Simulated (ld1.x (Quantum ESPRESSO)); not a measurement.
# Building the TM potential for californium (LDA (PZ), non-relativistic).

Input for ld1.x (Quantum ESPRESSO) 7.5:

```
&input
   title='Cf', zed=98., rel=0, dft='PZ', iswitch=3,
   config='[Rn] 5f10 6d0 7s2 7p0',
   nld=4, rlderiv=3.00, eminld=-12.0, emaxld=5.0, deld=0.04
 /
 &inputp
   pseudotype=2, tm=.true., lloc=0,
   nlcc=.false.,
   file_pseudopw='Cf.UPF', file_wfcaegen='ae.wfc', file_wfcncgen='nc.wfc', file_beta='beta', file_chi='chi'
 /
4
6P  2  1   6.00   0.00  2.75  2.75  0.0
5D  3  2  10.00   0.00  1.05  1.05  0.0
5F  4  3  10.00   0.00  1.10  1.10  0.0
6S  1  0   2.00   0.00  1.45  1.45  0.0
 &test
   configts(1)='5d10 5f10 6s2 6p6 6d0 7s2 7p0'
 /
```

Command:

```bash
ld1.x < Cf.in > Cf.out
```

Resulting log (shortened: banner, matrices, multipoles, cross overlaps and the repeated all-electron block are left out):

```
[... start of the log left out ...]
     s(7P/7P) =  1.000000  <r> =   6.0668  <r2> =   41.9553  r(max) =   5.0913

     ------------------------ End of All-electron run ------------------------

     --------------------- Generating NC pseudopotential ---------------------

      Generating local pot.: lloc=0, matching radius rcloc =   1.4500

      Wfc   6P  rcut= 2.759  Using Troullier-Martins method

      Wfc   5D  rcut= 1.041  Using Troullier-Martins method

      Wfc   5F  rcut= 1.094  Using Troullier-Martins method

       Warning: n=2, l=0 expected 1 nodes, found 0
       Setting wfc to zero for this iteration
       (This warning will only be printed once per wavefunction)

     ------------------- End of pseudopotential generation -------------------

     Computing logarithmic derivative in   2.99308

       Warning: n=3, l=2 expected 0 nodes, found 1
       Setting wfc to zero for this iteration
       (This warning will only be printed once per wavefunction)

       Warning: n=2, l=1 expected 0 nodes, found 1
       Setting wfc to zero for this iteration
       (This warning will only be printed once per wavefunction)

 %%%%%%%%%%%%%%%%%%%%%%%%%%%%%%%%%%%%%%%%%%%%%%%%%%%%%%%%%%%%%%%%%%%%%%%%%%%%%%
     Error in routine run_pseudo (1):
     Errors in PS-KS equation
 %%%%%%%%%%%%%%%%%%%%%%%%%%%%%%%%%%%%%%%%%%%%%%%%%%%%%%%%%%%%%%%%%%%%%%%%%%%%%%

     stopping ...
```

The run stopped because the pseudo-atom solver did not find the valence states with the expected number of nodes, which is the usual sign of a ghost state.

The run took about 0.93 s on one core of a shared server CPU.
